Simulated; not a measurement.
All-electron atom: Hf in [Xe] 4f14 5d3 6s1 (not the ground configuration). Calculated with a radial shooting solver on a logarithmic mesh with Libxc functionals: Dirac Kohn-Sham, PBE, spin-unpolarised, spherical densities, finite nucleus; open shells are shared between the two j in proportion to 2j + 1; Fermi nuclear charge, rms radius 5.347 fm.

Normalised radial functions P(r) = r R(r) (large component), r in bohr:

| r | 5p3/2 | 5d3/2 | 5d5/2 |
|---|---|---|---|
| 0.0009489 | 0.0008 | 0.0000 | 0.0000 |
| 0.001286 | 0.0014 | 0.0000 | 0.0000 |
| 0.001757 | 0.0026 | 0.0000 | 0.0000 |
| 0.002381 | 0.0045 | 0.0001 | 0.0000 |
| 0.003253 | 0.0080 | 0.0001 | 0.0001 |
| 0.004444 | 0.0140 | 0.0003 | 0.0001 |
| 0.006023 | 0.0238 | 0.0005 | 0.0003 |
| 0.008228 | 0.0401 | 0.0012 | 0.0008 |
| 0.01115 | 0.0645 | 0.0025 | 0.0018 |
| 0.01523 | 0.1009 | 0.0054 | 0.0042 |
| 0.02081 | 0.1484 | 0.0113 | 0.0092 |
| 0.02821 | 0.1981 | 0.0227 | 0.0190 |
| 0.03853 | 0.2319 | 0.0437 | 0.0378 |
| 0.05222 | 0.2127 | 0.0766 | 0.0679 |
| 0.07135 | 0.1002 | 0.1217 | 0.1104 |
| 0.09747 | -0.1050 | 0.1632 | 0.1517 |
| 0.1321 | -0.2964 | 0.1664 | 0.1594 |
| 0.1805 | -0.2934 | 0.0891 | 0.0926 |
| 0.2446 | 0.0072 | -0.0681 | -0.0528 |
| 0.3341 | 0.4069 | -0.2284 | -0.2092 |
| 0.4565 | 0.4444 | -0.2441 | -0.2369 |
| 0.6186 | -0.0328 | -0.0575 | -0.0726 |
| 0.8452 | -0.6772 | 0.2515 | 0.2166 |
| 1.145 | -0.9775 | 0.5145 | 0.4741 |
| 1.565 | -0.8193 | 0.6373 | 0.6067 |
| 2.138 | -0.4489 | 0.6058 | 0.5941 |
| 2.897 | -0.1666 | 0.4880 | 0.4948 |
| 3.958 | -0.0372 | 0.3358 | 0.3553 |
| 5.364 | -0.0047 | 0.1939 | 0.2165 |
| 7.329 | -0.0002 | 0.0876 | 0.1053 |
| 10.01 | 0.0000 | 0.0288 | 0.0382 |

5p3/2: eigenvalue -32.129 eV, 3 radial nodes at r = 0.0841, 0.243, 0.609 bohr, <r> = 1.38 bohr, 90 % of the charge inside 2.04 bohr. 5d3/2: eigenvalue -2.241 eV, 2 radial nodes at r = 0.217, 0.659 bohr, <r> = 2.60 bohr, 90 % of the charge inside 4.41 bohr. 5d5/2: eigenvalue -1.842 eV, 2 radial nodes at r = 0.222, 0.674 bohr, <r> = 2.78 bohr, 90 % of the charge inside 4.75 bohr.

The calculation behind this took 0.15 s (wall time) on one thread (processor not recorded).
